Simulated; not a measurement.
Polarisability of the radium ion Ra+, [Rn] 7s1, at imaginary frequency. Method: scalar-relativistic Kohn-Sham, exchange-only LDA, spin-polarised, spherical densities, finite nucleus; open shells are filled with parallel spins first (spin-orbit coupling, left out, can overturn this in heavy ions); Fermi nuclear charge, rms radius 5.7211 fm; computed with a radial shooting solver on a logarithmic mesh with Libxc functionals. Response by self-consistent Sternheimer equations with the Hartree and adiabatic exchange-only LDA kernel, the relativistic mass of each level held fixed and spin-orbit coupling left out.

w (hartree),alpha1(iw) (bohr^3),alpha2(iw) (bohr^5)
0.00266,104.5,2855
0.0143,103.1,2749
0.0360,96.06,2299
0.0697,79.21,1592
0.118,56.64,1015
0.186,37.50,645.4
0.280,24.99,406.7
0.413,17.23,250.9
0.605,11.91,150.9
0.892,7.855,87.18
1.35,4.777,46.83
2.12,2.638,22.39
3.59,1.274,8.991
6.94,0.4732,2.728
17.5,0.1086,0.4735

Static values: alpha1 = 104.6 bohr^3 (15.50 angstrom^3; uncoupled 141.8), alpha2 = 2859 bohr^5, alpha3 = 37270 bohr^7. C6 = 1191, C8 = 123000, triple-dipole C9 = 84030 atomic units. One-pole (London) frequency 4 C6 / (3 alpha1^2) = 0.145 hartree, against 0.278 for minus the highest occupied eigenvalue.

Time and hardware: the calculation behind this needed 4.2 s of wall time on one thread (processor not recorded).
